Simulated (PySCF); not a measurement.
PySCF was given this input:
```python
from pyscf import gto, scf, dft

mol = gto.M(
    atom='''
C     1.298426   -0.000350   -0.000139
C    -0.000000   -0.000000   -0.000000
C    -1.298426    0.000350    0.000139
H     1.890776   -0.734607   -0.542867
H     1.891288    0.733588    0.542461
H    -1.890815    0.888706   -0.210728
H    -1.891249   -0.887687    0.211134
''',
    basis='6-311g**',
    charge=1,
    spin=1,
    verbose=4,
)

mf = dft.UKS(mol)
mf.xc = 'blyp'
mf.kernel()
```

### Question
What does this run give for the HOMO energy, Mulliken (on the basis functions themselves) charges in atom order?

### Answer

```yaml
HOMO energy: -13.17 eV
Mulliken (on the basis functions themselves) charges in atom order: C1 -0.05, C2 0.11, C3 -0.05, H4 0.25, H5 0.25, H6 0.25, H7 0.25
```

These values belong to the state on which the SCF converged, which isn't shown to be the lowest.
